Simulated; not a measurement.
Two structures of C₂H₁₁NSi, closed shell, reached by relaxing down either side of one saddle point (PBE0-D4/def2-TZVP). Energies are electronic, without zero-point energy. Computed with an electronic-structure code (basis: def2-TZVPP and def2-QZVPP); correlated methods freeze the cores. Extrapolation: Hartree–Fock as exp(−7.88 √X), correlation as X^−2.97. First:

```csv
atom,x (Å),y (Å),z (Å)
Si1,0.3810,1.6884,0.3778
N2,-0.1288,0.1146,-0.0922
C3,0.1700,-0.3942,-1.4090
C4,-1.2909,-0.4936,0.5092
H5,-0.4316,2.8135,-0.1829
H6,0.2935,1.7721,1.8592
H7,1.7793,1.8734,-0.0912
H8,1.4635,-1.5618,1.0336
H9,1.8009,-2.1918,1.2580
H10,0.3307,-1.4788,-1.3712
H11,-0.6384,-0.2038,-2.1308
H12,1.0829,0.0626,-1.7974
H13,-1.1575,-1.5801,0.5828
H14,-2.2110,-0.3108,-0.0661
H15,-1.4437,-0.1094,1.5201
```

Second:

| atom | x (Å) | y (Å) | z (Å) |
| --- | --- | --- | --- |
| Si1 | 1.0747 | 1.5507 | 1.0469 |
| N2 | 0.0259 | -0.7190 | -0.1382 |
| C3 | 0.0211 | -0.5231 | -1.5706 |
| C4 | -1.2918 | -0.9487 | 0.4106 |
| H5 | -0.1565 | 1.9588 | 0.3244 |
| H6 | 1.6101 | 2.8021 | 1.6728 |
| H7 | 2.1439 | 1.0658 | 0.1390 |
| H8 | 0.6459 | -1.4794 | 0.1092 |
| H9 | 0.8032 | 0.6224 | 2.1726 |
| H10 | -0.4471 | -1.3492 | -2.1275 |
| H11 | -0.5301 | 0.3921 | -1.8054 |
| H12 | 1.0436 | -0.3956 | -1.9305 |
| H13 | -1.8214 | -1.7952 | -0.0527 |
| H14 | -1.9021 | -0.0529 | 0.2644 |
| H15 | -1.2193 | -1.1288 | 1.4847 |

Question: Which bonds change from the first to the second?

Answer: C₂H₉NSi (CN(C)[SiH3]) + H₂ → C₂H₇N (CNC) + SiH₄; bonds formed: Si1–H9, N2–H8; bonds broken: Si1–N2, H8–H9.

Question: Give the saddle point's structure and its height above each. (An estimate is asked for; the value comes from the calculation.)

Answer: The calculation gives: 44.68 kcal/mol above the first and 41.88 kcal/mol above the second (CCSD(T) at an estimated basis limit (MP2 extrapolated from triple and quadruple zeta, plus CCSD(T) − MP2 in triple zeta)).
```tsv
atom	x (Å)	y (Å)	z (Å)
Si1	0.7778	1.1939	0.6545
N2	-0.0198	-0.3486	-0.0336
C3	0.1260	-0.5202	-1.4717
C4	-1.3558	-0.6218	0.4753
H5	-0.1927	2.1347	-0.0365
H6	0.5386	1.4855	2.0881
H7	2.0796	1.5893	0.0660
H8	0.8977	-0.7604	0.6441
H9	1.7321	-0.3551	1.3024
H10	-0.2595	-1.4969	-1.7753
H11	-0.4111	0.2581	-2.0224
H12	1.1848	-0.4674	-1.7337
H13	-1.7022	-1.5957	0.1204
H14	-2.0684	0.1444	0.1555
H15	-1.3272	-0.6396	1.5667
```

T1 diagnostic: at most 0.012.

For scale, one of the runs: CCSD(T)/def2-TZVPP, 289 basis functions, launched by `dft run in.yaml --threads 8 --pin off --events-out ev --progress --plain --max-ram 19148MiB`. Hardware: 8 CPU threads of an Arm Neoverse V1, shared host. Wall time 2 min; peak host memory 9 GiB.
